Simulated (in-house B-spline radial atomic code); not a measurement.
# RPA and G0W0 on LC-wPBE: Mc³⁺

Configuration [Rn] 5f14 6d10 7s2, mean-field start LC-wPBE. Computed with an all-electron radial atomic-structure program (B-spline basis): all electrons, scalar-relativistic (spin-free one-electron X2C), finite nucleus, each spin shell either full or empty, empty states to l = 9 with an (l + 1/2)⁻⁴ tail; G0W0 by contour deformation at full frequency.

The configuration is carried over from the isoelectronic series.

Without the two-electron picture change, the correlation of inner shells comes somewhat too large for so heavy an element.

Command:
```bash
python run_gw.py task.json out
```
Settings (radii: box in bohr, nucleus in fm):
```
Z                        115
electrons                112
configuration            [Rn] 5f14 6d10 7s2
hamiltonian              x2c
method                   lc_wpbe
lmax                     9
rms_radius               6.10357
spin_polarised           False
box_radius               14.14
intervals                67
ion_configuration        [Rn] 5f14 6d10 7s1
```

Run time, properties included: 41 s on 1 thread of Arm Neoverse N1, on a shared host.

Energies (hartree):

```json
{"term": "mean-field total", "value": "-50567.75848"}
{"term": "Hartree-Fock functional on these orbitals", "value": "-50548.51974"}
{"term": "direct second order", "value": "-12.387"}
{"term": "second-order exchange", "value": "2.9576"}
{"term": "SOSEX correction", "value": "2.8178"}
```

(1) What is the RPA correlation energy, and what remains with SOSEX?

Quasi-particle levels (eV):

```tsv
level	occupied	mean field	Σx - vxc	Σc	QP weight	G0W0
7s	yes	-46.86	-0.09	?	?	?
6d	yes	-52.05	-2.35	-0.59	0.956	-54.99
7p	no	-22.557	1.29	-1.17	0.978	-22.437
```

G0W0 = mean field + (Σx - vxc) + Σc, with Σc (partial-wave tail included) taken at the quasi-particle energy. Only the outer levels were computed. Levels of low weight are left out.

(2) Where does G0W0 put 7s?

(3) What does it cost to remove one electron (to [Rn] 5f14 6d10 7s1) by differences of total energies, each species on its own start (correlation terms add to the Hartree-Fock functional)?

## Answers

(1) RPA gives -11.011 hartree (-2.68 eV per electron); RPA + SOSEX gives -8.1928, and the second-order doubles -9.4289 hartree (no singles). RPA lacks exchange-type terms and so overcorrelates at short range.

(2) At -48.84 eV, with Σc = -1.89 eV and a quasi-particle weight of 0.968.

(3) LC-wPBE 47.78 eV, Hartree-Fock functional 46.40 eV, + RPA 48.57 eV, + RPA + SOSEX 48.15 eV, + second order 49.49 eV.
